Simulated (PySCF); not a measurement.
## Two-component Hartree-Fock for U⁵⁴⁺ (uranium, charge +54)

Start: [Kr] 4d2; 4d3/2 filled at m_j = +1/2, +3/2. Calculated with PySCF 2.14 in an even-tempered Gaussian basis (16 s from 8.6 bohr⁻², ratio 2.8; 14 p from 11 bohr⁻², ratio 2.8; 9 d from 11 bohr⁻², ratio 2.8; 3 f from 41 bohr⁻², ratio 3): generalised Hartree-Fock with the X2C-1e Hamiltonian and a Gaussian nucleus; one run each with spin-orbit coupling (SO) switched off, then screened by Boettger's factors.

| spinor shell | electrons | ε, spin-free (eV) | ε, screened SO (eV) | weight of nominal j (screened SO) | rms radius, screened SO (bohr) |
| --- | --- | --- | --- | --- | --- |
| 1s1/2 | 2 | -119279.9 | -119197.2 | 1.000 | 0.0153 |
| 2s1/2 | 2 | -24866.5 | -24838.1 | 1.000 | 0.0618 |
| 2p1/2 | 2 | -21215.1 | -24040.9 | 1.000 | 0.0518 |
| 2p3/2 | 4 | -21215.1 | -20203.6 | 1.000 | 0.0613 |
| 3s1/2 | 2 | -8447.7 | -8436.8 | 1.000 | 0.156 |
| 3p1/2 | 2 | -7409.4 | -8083.5 | 1.000 | 0.148 |
| 3p3/2 | 4 | -7409.4 | -7157.8 | 1.000 | 0.166 |
| 3d3/2 | 4 | -6508.9 | -6619.4 | 1.000 | 0.143 |
| 3d5/2 | 6 | -6508.9 | -6425.8 | 1.000 | 0.148 |
| 4s1/2 | 2 | -3907.2 | -3903.1 | 1.000 | 0.327 |
| 4p1/2 | 2 | -3528.1 | -3755.4 | 1.000 | 0.320 |
| 4p3/2 | 4 | -3528.1 | -3441.6 | 1.000 | 0.348 |
| 4d3/2 | 2 | -3196.1 | -3229.6 | 0.999 | 0.330 |

```csv
quantity,spin-free,screened SO
E (hartree),-25729.85198,-25817.30162
M_J,2,2
⟨J²⟩,8.001,6.004
⟨L²⟩,12.001,10.207
⟨S²⟩,2.000,1.685
```

Each row is a mean over spinors that exchange with the open shell spreads.

Breit and QED terms are absent; they matter most for the inner s and p1/2 levels.

Densities and radii are taken from the X2C orbitals without a picture-change correction, which distorts them close to the nucleus.

Without spin-orbit coupling the j labels of p, d and f shells carry no meaning; the spin-free column gives the mean over the occupied spinors of each nl shell, and its ⟨J²⟩ belongs to a mixture of degenerate components.

Of two timed runs behind this, the shorter took 7.4 s of wall time and the longer 19 s, on one thread of Arm Neoverse V1. The hosts were shared with other jobs, which can slow a run. Work shared with other runs, such as the integrals, isn't counted.
